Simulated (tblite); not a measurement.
Compound: C4H9O2P.
Z-matrix (Å and degrees, GFN2-xTB geometry), rows numbered from 1:
```
C 
C   1  1.3223
C   2  1.4908  1  125.77
P   2  1.8244  1  117.10  3  -178.94
C   4  1.8300  2  107.17  1  -129.11
O   4  1.4672  2  115.54  1     1.45
O   4  1.6225  2  103.72  1   123.27
H   1  1.0786  2  122.63  3    -0.06
H   1  1.0771  2  119.93  3  -179.70
H   3  1.0880  2  110.83  1   -13.66
H   3  1.0900  2  110.23  1   106.52
H   3  1.0888  2  109.82  1  -134.69
H   5  1.0875  4  107.31  2   174.58
H   5  1.0847  4  111.01  2   -65.32
H   5  1.0866  4  109.06  2    56.45
H   7  0.9587  4  107.02  2  -115.26
```

All values are computed: GFN2-xTB (tblite) harmonic vibrations without scaling, gas phase. The method is semi-empirical: single wavenumbers can be off by several per cent or more. One conformer, not necessarily the lowest.

Harmonic wavenumbers (cm⁻¹): 50.6, 126.9, 150.1, 161.4, 172.6, 204.4, 274.3, 292.9, 317.5, 373.0, 414.0, 460.9, 624.5, 697.6, 751.7, 778.3, 842.5, 851.1, 899.2, 917.5, 951.1, 1008.9, 1039.3, 1209.8, 1263.4, 1311.6, 1384.0, 1400.9, 1425.9, 1434.5, 1468.4, 1476.4, 1705.1, 2999.3, 3018.7, 3023.1, 3029.1, 3032.5, 3049.3, 3085.3, 3123.6, 3584.4.

A = 2878, B = 1916, C = 1615 MHz; mass 120.034 u (most abundant isotopes); point group C1, symmetry number 1.

Problem. Zero-point energy?

Solution. ½Σν̃ = 27193 cm⁻¹ = 325.30 kJ/mol.

Problem. What is S at 273.15 K and 1 bar for an ideal gas of classical rigid rotors and harmonic oscillators?

Solution. Translation 166.75, rotation 115.98, vibration 102.42: S = 385.1 J/(mol K).

Problem. And Cp and H(273.15 K) − H(0)?

Solution. Cp = 143.45 J/(mol K), of which vibrations give 110.19 (their classical limit is 42 R = 349.2); H(273.15 K) − H(0) = 24.55 kJ/mol without the zero-point energy, 15.47 from vibrations.

Problem. Blend soft modes into free rotors: weight 1/[1 + (100 cm⁻¹/ν̃)⁴] for the oscillator and the rest for a rotor with moment μB/(μ + B), μ = h/(8π²ν), B = 10⁻⁴⁴ kg m². What vibrational entropy results?

Solution. 97.44 J/(mol K) in place of 102.42, which changes −T·S at 273.15 K by +1.36 kJ/mol.

Problem. How do the functions run with temperature in this model?

Solution. 
```csv
T (K),S (J/(mol K)),Cp (J/(mol K)),H − H(0) (kJ/mol),G − H(0) (kJ/mol),ln q(vib)
100,278.0,77.3,5.15,-22.65,1.26
200,344.6,117.6,15.00,-53.93,3.68
300,399.0,152.6,28.53,-91.18,6.18
500,491.4,210.6,65.19,-180.51,11.00
800,603.4,265.4,137.30,-345.39,17.62
1000,665.3,289.8,192.93,-472.40,21.62
```

q(vib) and H(0) count from the zero-point level.

Problem. Which modes carry the vibrational entropy at 273.15 K?

Solution. 50.6 cm⁻¹: 19.33; 126.9 cm⁻¹: 11.82; 150.1 cm⁻¹: 10.48; 161.4 cm⁻¹: 9.91; 172.6 cm⁻¹: 9.39; 204.4 cm⁻¹: 8.09 J/(mol K); the other 36 give 33.40 together.

Hindered rotation and anharmonicity are outside this model. Other conformers, if any are populated, would add a mixing term that is left out. The structure is chiral; the term R ln 2 for an equal mix with its mirror image is left out.
